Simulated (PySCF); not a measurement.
Someone meant to run PySCF with PBE/6-31G, TDA on C$_{2}$H$_{8}$OSi, singlet, geometry from GFN2-xTB.

The PySCF input:
```python
from pyscf import gto, scf, dft, tdscf

mol = gto.M(
    atom='''
Si    0.765803    0.503653    0.245233
O     1.486686   -0.943796    0.061983
C    -0.949976    0.551565   -0.583740
C    -1.922090   -0.487442   -0.029900
H     1.713579    1.385310   -0.420576
H     0.600238    0.803395    1.672102
H     1.046546   -1.757702    0.291326
H    -0.846948    0.396634   -1.659715
H    -1.387699    1.542474   -0.459851
H    -2.059611   -0.355091    1.041659
H    -2.897132   -0.403768   -0.508357
H    -1.551300   -1.496764   -0.203875
''',
    basis='6-31g',
    charge=0,
    spin=0,
    verbose=3,
)

mf = dft.RKS(mol)
mf.xc = 'pbe'
mf.max_cycle = 2
mf.kernel()
td = mf.TDA()
td.nstates = 5
td.kernel()
td.analyze()
```

The log (banner, timings and long lists left out):

```
SCF not converged.
SCF energy = -444.474126688297

WARN: Ground state SCF is not converged

Excitation energies (eV)
[2.99725063 3.69788459 4.4066279  4.82864885 5.09311767]

** Singlet excitation energies and oscillator strengths **
Excited State   1:      2.99725 eV    413.66 nm  f=0.0057
Excited State   2:      3.69788 eV    335.28 nm  f=0.0178
Excited State   3:      4.40663 eV    281.36 nm  f=0.0201
Excited State   4:      4.82865 eV    256.77 nm  f=0.0451
Excited State   5:      5.09312 eV    243.43 nm  f=0.0373
```

Question: What went wrong, and how is it mended?

Answer: The response ran on an unconverged SCF. The run doesn't converge: `WARN: Ground state SCF is not converged`. Mend: converge the SCF first.
```diff
 mf.xc = 'pbe'
-mf.max_cycle = 2
 mf.kernel()
```
The mended run converges to -445.31250 Eh.
